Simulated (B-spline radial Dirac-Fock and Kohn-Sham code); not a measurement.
U²⁴⁺: scattering cross sections and density moments

System: the U²⁴⁺ ion, [Xe] 4f14.

Input of the calculation (task.json; shells as n, l, electrons):

```json
{"items": [{
  "Z": 92,
  "q": 24,
  "cfg": [[1, 0, 2], [2, 0, 2], [2, 1, 6], [3, 0, 2], [3, 1, 6], [3, 2, 10], [4, 0, 2], [4, 1, 6], [4, 2, 10], [4, 3, 14], [5, 0, 2], [5, 1, 6]],
  "A": 238,
  "rrms": 5.8571,
  "do": ["scatter"],
  "s": [0.0, 0.05, 0.1, 0.15, 0.2, 0.25, 0.3, 0.35, 0.4, 0.45, 0.5, 0.6, 0.7, 0.8, 0.9, 1.0, 1.1, 1.2, 1.4, 1.6, 1.8, 2.0, 2.5, 3.0, 3.5, 4.0, 5.0, 6.0],
  "pz": [0, 0.1, 0.2, 0.3, 0.4, 0.5, 0.6, 0.8, 1.0, 1.2, 1.4, 1.6, 1.8, 2.0, 2.5, 3.0, 4.0, 5.0, 7.0, 10.0, 15.0, 20.0, 30.0, 40.0, 60.0, 100.0],
  "hv_scatter": [1000, 8047.8, 10000, 17479.3, 100000, 200000, 500000, 1000000]
}]}
```

Run with: `python xray_run.py task.json out`

Model: Dirac-Fock orbitals of the configuration average with a finite nucleus. Program: a radial finite-basis atomic code.

```
Sum of ⟨r⟩                          : 19.52 bohr
Sum of ⟨r²⟩                         : 8.968 bohr²
Sum of ⟨1/r⟩                        : 764.62 per bohr
Langevin diamagnetic susceptibility : -7.10 × 10⁻⁶ cm³/mol
Lamb shielding (α²/3)Σ⟨1/r⟩         : 13570 ppm
```

Coherent scattering is the Thomson cross section weighted by f₀², without anomalous dispersion; incoherent scattering is Klein-Nishina weighted by S. The Lamb formula is the non-relativistic shielding expression. Electron correlation is left out. A dash stands where the photon energy is too low for the approximation behind that column; near and below the binding energies the other columns are rough too.

| hν (keV) | coherent (b) | incoherent (b) | incoherent per electron (b) |
| --- | --- | --- | --- |
| 1 | 3057 | – | – |
| 8.0478 | 2200 | 5.029 | 0.0740 |
| 10 | 1918 | 6.658 | 0.0979 |
| 17.4793 | 1153 | 11.91 | 0.175 |
| 100 | 96.31 | 25.99 | 0.382 |
| 200 | 28.98 | 24.59 | 0.362 |
| 500 | 5.406 | 18.91 | 0.278 |
| 1000 | 1.431 | 14.13 | 0.208 |

Incoherent scattering overtakes coherent scattering between 200 and 500 keV.
